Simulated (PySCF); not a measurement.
A side-by-side comparison of computed properties.

First species: C4H9FGe.
Z-matrix (Å and degrees, PBE0-D3(BJ)/def2-SVP geometry), rows numbered from 1:
```
F 
C   1  1.3887
C   2  1.5241  1  107.77
C   3  1.5343  2  109.63  1    65.42
Ge  4  1.9741  3  103.63  2    34.87
C   2  1.5218  1  107.89  3   119.11
H   2  1.1045  1  106.93  3  -119.90
H   3  1.1032  2  107.96  1  -173.91
H   3  1.1020  2  109.44  1   -57.91
H   4  1.0987  3  112.53  2   157.55
H   4  1.1000  3  110.68  2   -81.80
H   5  1.5425  4  113.60  3   105.45
H   5  1.5381  4  114.01  3  -128.59
H   6  1.0986  2  110.73  1    45.54
H   6  1.1009  2  110.41  1   165.37
```

Second species: Sn(vinyl)3(OMe), C₇H₁₂OSn.
Z-matrix (Å and degrees, PBE0-D3(BJ)/def2-SVP geometry), rows numbered from 1:
```
Sn
C   1  2.1386
C   2  1.3361  1  122.41
H   2  1.0972  1  118.78  3  -179.63
H   3  1.0960  2  122.30  1     0.44
H   3  1.0972  2  121.98  1  -179.51
C   1  2.1260  2  115.55  3   -45.32
C   7  1.3358  1  123.30  2   -89.37
H   7  1.0966  1  117.16  2    92.06
H   8  1.0963  7  122.56  1     0.77
H   8  1.0968  7  121.79  1  -179.20
C   1  2.1371  2  111.65  3  -173.61
C  12  1.3365  1  121.43  2   150.38
H  12  1.0971  1  119.53  2   -29.60
H  13  1.0964 12  122.05  1     0.07
H  13  1.0970 12  122.01  1   179.84
O   1  2.0004  2  106.89  3    65.87
C  17  1.3918  1  121.01  2    57.26
H  18  1.1101 17  113.28  1   -58.15
H  18  1.1047 17  109.14  1  -177.10
H  18  1.1101 17  113.23  1    64.08
```

Levels: B3LYP/def2-SVPD for HOMO energy, LUMO energy, HOMO–LUMO gap and static isotropic polarisability; TDDFT B3LYP/def2-SVPD for lowest singlet excitation; TDA B3LYP/def2-SVPD for lowest triplet excitation (Tamm–Dancoff). Geometries: PBE0-D3(BJ)/def2-SVP. All species are isolated and taken at one optimised geometry (atoms past krypton carry core potentials, spin–orbit coupling is left out); the electronic structure was computed with PySCF and density fitting.

Values for the first species:

* HOMO energy: -7.86 eV
* LUMO energy: 0.13 eV
* HOMO–LUMO gap: 7.99 eV
* Lowest singlet excitation: 7.09 eV
* Lowest triplet excitation (Tamm–Dancoff): 6.85 eV
* Static isotropic polarisability: 77.7 au

Estimate the same properties for the second species, and the change in each.

```json
{"property": "HOMO energy", "first": "-7.86 eV", "second": "-6.86 eV", "second less first": "+1.00 eV"}
{"property": "LUMO energy", "first": "0.13 eV", "second": "-1.24 eV", "second less first": "-1.37 eV"}
{"property": "HOMO–LUMO gap", "first": "7.99 eV", "second": "5.62 eV", "second less first": "-2.37 eV"}
{"property": "lowest singlet excitation", "first": "7.09 eV", "second": "4.67 eV", "second less first": "-2.42 eV"}
{"property": "lowest triplet excitation (Tamm–Dancoff)", "first": "6.85 eV", "second": "4.22 eV", "second less first": "-2.63 eV"}
{"property": "static isotropic polarisability", "first": "77.7 au", "second": "129.9 au", "second less first": "+52.2 au"}
```

On the first: The principal polarisabilities are 69.5, 76.6 and 86.9 au; their mean is the isotropic value. The vertical singlet–triplet gap S1 − T1 is 0.24 eV (TDDFT singlet less Tamm–Dancoff triplet; S1: HOMO→LUMO, weight 0.99; T1: HOMO→LUMO+1, weight 0.92). Relativistic effects, spin–orbit coupling among them, are left out although an element past zinc is present.

On the second: In wavenumbers S1 is 37700 cm⁻¹ (1 eV = 8065.54 cm⁻¹). The vertical singlet–triplet gap S1 − T1 is 0.45 eV (TDDFT singlet less Tamm–Dancoff triplet; S1: HOMO→LUMO, weight 0.98; T1: HOMO−2→LUMO, weight 0.28). Atoms past krypton carry effective core potentials; spin–orbit coupling is left out.

One conformer stands for the species.

Of two timed runs behind this (TDDFT B3LYP/def2-SVPD; inputs of 15 to 21 atoms), the shorter needed 5.5 min of wall time and the longer 6.6 min, on one thread of Arm Neoverse N1 or Intel Xeon at 2.5 GHz. The hosts were shared with other jobs, which can slow a run.
